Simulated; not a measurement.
`CC(=N)C[SeH]` + `C1CO1` → `[SeH]C1CO1` + `CC(C)=N`  (formal exchange of groups at the Se–C bond)

Isolated molecules relaxed with PBE0-D4/def2-TZVP; ΔE leaves out vibrations. CBS: MP2 limit from def2 TZ/QZ plus the TZ coupled-cluster correction, frozen cores. DFT in def2-TZVPP. HSE06 is defined as in plane-wave codes. For Se outer-core shells are correlated without core-valence functions, which leaves a few kJ/mol of doubt a bond. Scalar relativity is left out up to krypton. One conformer a species, not always the lowest.

```json
{"level": "LDA (SPW92)", "ΔE (kJ/mol)": "-8.0", "difference from CCSD(T)/CBS": "-7.1"}
{"level": "revPBE-D4", "ΔE (kJ/mol)": "-4.4", "difference from CCSD(T)/CBS": "-3.5"}
{"level": "PBE0-D4", "ΔE (kJ/mol)": "-3.3", "difference from CCSD(T)/CBS": "-2.4"}
{"level": "HSE06-D4", "ΔE (kJ/mol)": "-3.4", "difference from CCSD(T)/CBS": "-2.5"}
{"level": "CAM-B3LYP-D4", "ΔE (kJ/mol)": "-4.0", "difference from CCSD(T)/CBS": "-3.1"}
{"level": "PBE-QIDH", "ΔE (kJ/mol)": "-2.7", "difference from CCSD(T)/CBS": "-1.8"}
{"level": "PBE", "ΔE (kJ/mol)": "-7.8", "difference from CCSD(T)/CBS": "-6.9"}
{"level": "BLYP", "ΔE (kJ/mol)": "-8.5", "difference from CCSD(T)/CBS": "-7.6"}
{"level": "r2SCAN", "ΔE (kJ/mol)": "-7.0", "difference from CCSD(T)/CBS": "-6.1"}
{"level": "PBE0", "ΔE (kJ/mol)": "-5.5", "difference from CCSD(T)/CBS": "-4.6"}
{"level": "r2SCAN0", "ΔE (kJ/mol)": "-5.0", "difference from CCSD(T)/CBS": "-4.1"}
{"level": "CAM-B3LYP", "ΔE (kJ/mol)": "-6.3", "difference from CCSD(T)/CBS": "-5.4"}
{"level": "CCSD/def2-TZVPP", "ΔE (kJ/mol)": "-1.4", "difference from CCSD(T)/CBS": "-0.5"}
{"level": "HF/def2-QZVPP", "ΔE (kJ/mol)": "-2.7", "difference from CCSD(T)/CBS": "-1.8"}
{"level": "HF/CBS(def2)", "ΔE (kJ/mol)": "-2.7", "difference from CCSD(T)/CBS": "-1.8"}
{"level": "MP2/CBS(def2)", "ΔE (kJ/mol)": "-0.1", "difference from CCSD(T)/CBS": "0.8"}
{"level": "CCSD(T)/CBS", "ΔE (kJ/mol)": "-0.9", "difference from CCSD(T)/CBS": "0"}
```

Largest T1 diagnostic among the species: 0.011.

The D4 term adds +3.5 kJ/mol with B3LYP and +2.1 kJ/mol with PBE0; it sums over pairs of atoms, weighted by their polarisabilities, and B3LYP, whose exchange is more repulsive, gets the larger term. From BLYP to BHLYP (50 % exact exchange), in def2-TZVPP and without D4, ΔE moves by +4.2 kJ/mol.

B3LYP here is the variant with VWN-RPA as its local correlation; programs differ in this.

CCSD(T)/CBS has its own doubt, a few kJ/mol and more with outer-core shells, so smaller differences from it don't rank the levels.

Wall-clock times of runs on species here (7 to 12 atoms): revPBE-D4/def2-TZVPP single point (4 runs), 0.8 to 5.5 s each; PBE0-D4/def2-TZVPP single point (4 runs), 1.4 to 7 s each; CAM-B3LYP-D4/def2-TZVPP single point (4 runs), 1.8 to 8 s each; PBE0-D4/def2-TZVP relaxation (4 runs), 6.5 to 42 s each; MP2/def2-QZVPP single point (4 runs), 7 to 62 s each; PBE0-D4/def2-TZVP vibrational analysis (4 runs), 15 s to 4.8 min each. They ran on 2 to 4 threads of various AMD EPYC, Arm Neoverse and Intel Xeon processors (where recorded). Some hosts were shared, so the times are rough. The program was a development build.
